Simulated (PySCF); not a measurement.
Species: p-nitrotoluene, C7H7NO2.
SMILES: `c1(ccc(cc1)[N+](=O)[O-])C`

Computed, not measured: PBE0-D3(BJ)/def2-SVP geometry optimisation, gas phase in PySCF 2.14.0.

Masses are those of the commonest isotopes; rigid-rotor values at the optimised geometry. 

**Question.** What are A, B and C (cm⁻¹)?

**Answer.** Ia = 129.01, Ib = 616.65, Ic = 742.45 u·Å²; 505379 MHz·u·Å²/I gives 3917, 819.6 and 680.7 MHz, that is A = 0.13067, B = 0.02734, C = 0.02271 cm⁻¹.

**Question.** What kind of rotor is it?

**Answer.** A near-prolate asymmetric top. Ray's parameter κ = (2B − A − C)/(A − C) = -0.914; −1 is the prolate and +1 the oblate limit.

**Question.** Is it planar, by Δ = Ic − Ia − Ib?

**Answer.** Not planar: Δ = Ic − Ia − Ib = -3.21 u·Å². For a rigid frame Δ = −2 Σ m c², so Σ m c² = 1.60 u·Å² lies off the ab plane: 1.58 from hydrogen and 0.02 from heavier atoms. The atom farthest from that plane is 1.06 Å away.

**Question.** Give the other two planar moments, Paa and Pbb, and the rms extents of the mass along the axes.

**Answer.** Paa = Σ m a² = (Ib + Ic − Ia)/2 = 615.05 and Pbb = Σ m b² = (Ia + Ic − Ib)/2 = 127.40 u·Å². With the mass M = 137.05 u, the rms extents √(P/M) along a, b and c are 2.12, 0.96, 0.11 Å.

**Question.** Give the coordinates in the principal-axis frame, origin at the centre of mass.

**Answer.** The sense of each axis is arbitrary; atoms in the order of the calculation.
```csv
atom,mass (u),a (Å),b (Å),c (Å)
C1,12.000,-3.663,-0.001,0.025
C2,12.000,-2.164,0.002,-0.010
C3,12.000,-1.447,-1.204,-0.010
C4,12.000,-0.058,-1.215,-0.007
C5,12.000,0.619,0.000,-0.005
N6,14.003,2.086,0.000,0.004
O7,15.995,2.645,1.074,0.015
O8,15.995,2.644,-1.075,0.003
C9,12.000,-0.056,1.215,-0.012
C10,12.000,-1.446,1.205,-0.016
H11,1.008,-4.078,-0.834,-0.559
H12,1.008,-4.078,0.938,-0.366
H13,1.008,-4.024,-0.116,1.061
H14,1.008,-1.990,-2.152,-0.013
H15,1.008,0.515,-2.143,-0.007
H16,1.008,0.518,2.142,-0.016
H17,1.008,-1.988,2.154,-0.024
```

**Question.** Where do the levels up to J = 4 lie, in MHz?

**Answer.** Above 0(0,0):
J = 1: 1(0,1) 1500, 1(1,1) 4598, 1(1,0) 4737
J = 2: 2(0,2) 4496, 2(1,2) 7460, 2(1,1) 7876, 2(2,1) 17170, 2(2,0) 17175
J = 3: 3(0,3) 8979, 3(1,3) 11749, 3(1,2) 12582, 3(2,2) 21671, 3(2,1) 21694, 3(3,1) 37510, 3(3,0) 37510
J = 4: 4(0,4) 14934, 4(1,4) 17464, 4(1,3) 18852, 4(2,3) 27668, 4(2,2) 27736, 4(3,2) 43520, 4(3,1) 43521, 4(4,1) 65683, 4(4,0) 65683
Those of J = 1 are B + C, A + C and A + B.

**Question.** Which types of transition are allowed, and where do some lines up to J = 5 fall?

**Answer.** The dipole components are |μa| = 5.10 D, |μb| = 0.02 D, |μc| = 0.05 D. The squared components, which scale the intensities, stand as 1.00 : 0.00 : 0.00 (a : b : c). Some lines, for components of 0.1 D or more:

```
type  branch         J(Ka,Kc)   MHz  lower level (cm⁻¹)
   a       Q  2(1,1) ← 2(1,2)   417               0.249
   a       Q  3(1,2) ← 3(1,3)   833               0.392
   a       R  2(1,2) ← 1(1,1)  2862               0.153
   a       R  3(1,3) ← 2(1,2)  4290               0.249
   a       R  3(0,3) ← 2(0,2)  4483               0.150
   a       R  4(0,4) ← 3(0,3)  5956               0.299
   a       R  4(2,3) ← 3(2,2)  5997               0.723
   a       R  4(2,2) ← 3(2,1)  6043               0.724
   a       R  4(1,3) ← 3(1,2)  6269               0.420
   a       R  5(0,5) ← 4(0,4)  7411               0.498
   a       R  5(4,2) ← 4(4,1)  7511               2.191
   a       R  5(4,1) ← 4(4,0)  7511               2.191
   a       R  5(2,3) ← 4(2,2)  7581               0.925
```

Not checked by PBE0-D3(BJ)/def2-SVP frequencies. These are rigid-rotor constants of the computed structure; measured ground-state constants (B0) also hold zero-point vibration. A rigid rotor knows nothing of internal rotation, which can split or shift real lines. Quadrupole hyperfine structure (14N) is left out.

Conformer computed: `[CH3:1][c:2]1[cH:3][cH:4][c:5]([N+:6](=[O:7])[O-:8])[cH:9][cH:10]1`: C4–C5–N6–O7 -179°.

Cost: the PBE0-D3(BJ)/def2-SVP geometry optimisation behind this (17 atoms in its input) took 4.2 min of wall time on one thread of Arm Neoverse V1, with a peak memory of 0.73 GiB. The host was shared, so the time is rough.
